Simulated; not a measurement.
All-electron atom: Th6+ in [Hg] 6p4.

All-electron calculation, Dirac Kohn-Sham, LB94 model potential, spin-unpolarised, spherical densities, finite nucleus; open shells fill j = l - 1/2 first; Fermi nuclear charge, rms radius 5.7848 fm. Program: a radial shooting solver on a logarithmic mesh with Libxc functionals.

Energy parts (eV):
kinetic: 874881.84
electron-nucleus: -1849256.60
Hartree: 265332.18
(The LB94 potential has no energy functional, so no total or exchange-correlation energy is given.)

Orbitals (lengths in bohr, moments of r in powers of bohr; <r^-3> diverges for s and p1/2; r(max) is where P^2 peaks):
orbital	occ.	eigenvalue (eV)	<r>	<r^2>	<r^-3>	r(max)
1s1/2	2	-110070.0	0.01409	0.0002780	-	0.008446
2s1/2	2	-20467.95	0.05838	0.004107	-	0.05015
2p1/2	2	-19758.65	0.04734	0.002836	-	0.03593
2p3/2	4	-16301.01	0.05731	0.004002	32800	0.04464
3s1/2	2	-5189.387	0.1519	0.02655	-	0.1414
3p1/2	2	-4859.324	0.1427	0.02387	-	0.1310
3p3/2	4	-4068.202	0.1607	0.03000	8053	0.1483
3d3/2	4	-3529.545	0.1387	0.02258	1432	0.1142
3d5/2	6	-3366.962	0.1440	0.02422	1115	0.1189
4s1/2	2	-1357.455	0.3318	0.1244	-	0.3156
4p1/2	2	-1208.846	0.3302	0.1242	-	0.3116
4p3/2	4	-1006.224	0.3664	0.1524	2077	0.3457
4d3/2	4	-764.6078	0.3641	0.1527	346.0	0.3341
4d5/2	6	-727.0207	0.3750	0.1618	262.1	0.3440
4f5/2	6	-410.4560	0.3664	0.1577	64.05	0.2939
4f7/2	8	-400.7890	0.3719	0.1623	60.08	0.2984
5s1/2	2	-353.6949	0.6949	0.5403	-	0.6582
5p1/2	2	-296.6849	0.7244	0.5897	-	0.6786
5p3/2	4	-249.0918	0.8043	0.7258	483.3	0.7520
5d3/2	4	-164.9428	0.9048	0.9282	65.95	0.8194
5d5/2	6	-157.9026	0.9323	0.9849	49.24	0.8435
6s1/2	2	-112.3241	1.472	2.410	-	1.382
6p1/2	2	-94.4718	1.605	2.870	-	1.494
6p3/2	2	-84.6456	1.772	3.488	100.2	1.658
5f5/2	0	-70.9982	1.328	2.056	6.077	1.087
5f7/2	0	-70.1209	1.347	2.116	5.651	1.104
7s1/2	0	-54.5275	2.773	8.505	-	2.741

The highest occupied level is 6p3/2 at -84.646 eV. Summed over all electrons, <r^2> = 37.74 bohr^2, which gives a Langevin (diamagnetic) susceptibility term of -29.9 x 10^-6 cm^3/mol.

The run behind this took 0.2 s (wall time) on one thread (processor not recorded).
